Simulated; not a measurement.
Results of a calculation; reference values are marked as such.
All-electron atom: Sb2+ in [Kr] 4d10 5s2 5p1 (the NIST ground configuration). Code: a radial shooting solver on a logarithmic mesh with Libxc functionals. Model: scalar-relativistic Kohn-Sham, PBE, spin-polarised, spherical densities, point nucleus; open shells are filled with parallel spins first (spin-orbit coupling, left out, can overturn this in heavy ions).

Unscreened Slater integrals over Kohn-Sham orbitals (cm^-1). They are taken over the spin-up orbitals.

integral    value
F0(5p,5p)   79374
F2(5p,5p)   43057
F0(5p,5s)   85724
G1(5p,5s)   56705
F0(5p,4d)   99085
F2(5p,4d)   27381
G1(5p,4d)  9294.6
G3(5p,4d)  8330.7
F0(5p,4p)  100920
F2(5p,4p)   22523
G0(5p,4p)  4339.6
G2(5p,4p)  5539.4
F0(5s,5s)   94489
F0(5s,4d)  115230
G2(5s,4d)   15498
F0(5s,4p)  118020
G1(5s,4p)  7978.3
F0(4d,4d)  193410
F2(4d,4d)   97293
F4(4d,4d)   64189
F0(4d,4p)  210040
F2(4d,4p)  105800
G1(4d,4p)  134370
G3(4d,4p)   82842
F0(4p,4p)  231600
F2(4p,4p)  121530

Derived for the open shells (J is the average intra-shell exchange parameter used in DFT+U). 5p: J = F2/5 = 8611 cm^-1.

Timing: the calculation behind this took 0.26 s of wall time on one thread (processor not recorded).
